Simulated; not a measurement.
Isolated molecules relaxed with PBE0-D4/def2-TZVP; ΔE leaves out vibrations. CCSD(T)/CBS adds triple-zeta CCSD(T) − MP2 to the extrapolated MP2 energy (def2 sets, frozen cores). This one scheme is used for every species. DFT in def2-TZVPP. B3LYP here is the variant with VWN-RPA as its local correlation; programs differ in this. For Se outer-core shells are correlated without core-valence functions, which leaves a few kJ/mol of doubt a bond. Scalar relativity is left out up to krypton. One conformer a species, not always the lowest.

`CBO[SiH](N)F` + `OC=[Se]` → `CBOC=[Se]` + `N[SiH](O)F`  (ligand exchange at a B–O bond)

`CBO[SiH](N)F`:

```xyz
13

C     0.165    0.099    2.524
B     0.693   -0.086    1.070
O    -0.105    0.186    0.005
Si    0.157    0.149   -1.611
N    -1.270   -0.417   -2.313
F     0.542    1.641   -2.027
H     0.805    0.806    3.064
H    -0.867    0.448    2.576
H     0.251   -0.844    3.077
H     1.816   -0.475    0.857
H     1.308   -0.685   -2.004
H    -1.326   -0.638   -3.293
H    -2.169   -0.186   -1.924
```

`OC=[Se]`:

```xyz
5

O     0.797    0.636   -0.009
C    -0.183   -0.256   -0.075
Se   -0.146   -1.676   -1.100
H     0.571    1.336    0.616
H    -1.039   -0.040    0.569
```

`CBOC=[Se]`:

```xyz
10

C    -0.475   -0.456   -1.196
B    -0.426   -0.838    0.305
O     0.389   -0.227    1.242
C     0.958    0.966    1.240
Se    0.267    2.475    0.662
H    -1.441    0.025   -1.397
H     0.304    0.230   -1.530
H    -0.461   -1.362   -1.810
H    -1.050   -1.749    0.764
H     1.936    0.936    1.720
```

`N[SiH](O)F`:

Z-matrix (Å, degrees):
```
Si
O 1 1.629
F 1 1.596 2 112.6
N 1 1.699 2 110.7 3 116.3
H 1 1.474 2 104.5 3 -115.6
H 2 0.959 1 117.0 3 -71.5
H 4 1.007 1 120.5 2 -153.1
H 4 1.006 1 121.6 2 56.5
```

(1) Is it downhill or uphill in electronic energy at CCSD(T)/CBS, and by how much? (Best estimate.)

(2) What do these levels give: PBE0-D4, B3LYP-D4, ωB97M-V, r2SCAN, HF/def2-QZVPP, CCSD/CBS(def2)? (Best estimate.)

Largest T1 diagnostic among the species: 0.017.

Results:

(1) The calculation gave: Uphill: ΔE = +2.6 kcal/mol.

(2) The program gave: PBE0-D4 3.8, B3LYP-D4 3.7, ωB97M-V 3.7, r2SCAN 3.9, HF/def2-QZVPP 5.1, CCSD/CBS(def2) 3.0 kcal/mol.

The D4 term adds −0.9 kcal/mol with B3LYP and −0.4 kcal/mol with PBE0; it sums over pairs of atoms, weighted by their polarisabilities, and B3LYP, whose exchange is more repulsive, gets the larger term. In def2-TZVPP, CCSD(T) changes the Hartree–Fock value by −1.9 kcal/mol (the triples alone add −0.4 kcal/mol) and MP2 changes it by −2.3 kcal/mol.

Wall-clock times of runs on species here (5 to 13 atoms): PBE0-D4/def2-TZVPP single point (4 runs), 1.6 to 3.2 s each on 2 to 4 threads, plus one NVIDIA H100 GPU for one of the runs; wB97M-V/def2-TZVPP single point (4 runs), 3.1 to 11 s each on 2 to 4 threads, plus one NVIDIA H100 GPU for one of the runs; B97M-V/def2-TZVPP single point (2 runs), 6 to 8.1 s each on 2 threads; CCSD(T)/def2-TZVPP single point (4 runs), 3.2 s to 2.2 min each on 2 to 4 threads, plus one NVIDIA H100 GPU for 2 of the runs; CCSD(T)/def2-QZVPP single point, 13 s on one NVIDIA H100 GPU, with 2 threads; PBE0-D4/def2-TZVP vibrational analysis (2 runs), 39 to 80 s each on 2 threads. They ran on various AMD EPYC, Arm Neoverse and Intel Xeon processors. The hosts and some GPUs were shared, and the program was a development build.
